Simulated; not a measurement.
Results of a calculation; reference values are marked as such.
Kinetic energies: the exact non-interacting value of the Kohn-Sham orbitals and orbital-free approximations, in hartree. Species: Cd+ [Kr] 4d10 5s1; Rg [Rn] 5f14 6d10 7s1. Code: a radial shooting solver on a logarithmic mesh with Libxc functionals. Model: non-relativistic Kohn-Sham, r2SCAN, spin-polarised, spherical densities, point nucleus; meta-GGA in the generalised Kohn-Sham scheme. Every spin shell is full or empty, so the densities are truly spherical. Functionals are evaluated on that one density, not self-consistently.

exact: Cd+ 5465.04; Rg 40075.5
Thomas-Fermi: Cd+ 5173.2; Rg 38417
von Weizsacker: Cd+ 2302.9; Rg 12705
TF + vW: Cd+ 7476.0; Rg 51122
TF + vW/5: Cd+ 5633.8; Rg 40958
LC94: Cd+ 5469.9; Rg 40095
APBEK: Cd+ 5473.0; Rg 40099
revAPBEK: Cd+ 5482.9; Rg 40145
Perdew 92: Cd+ 5429.6; Rg 39831
Thakkar: Cd+ 5435.7; Rg 39734
Pearson: Cd+ 5415.2; Rg 39781
LKT: Cd+ 6532.0; Rg 45722
PG1: Cd+ 6304.2; Rg 44464
DePristo-Kress: Cd+ 5461.4; Rg 39998
Ernzerhof: Cd+ 5444.7; Rg 39899

Run times: of two timed runs behind this, the shorter took 0.17 s of wall time and the longer 0.3 s, on one thread (processor not recorded).
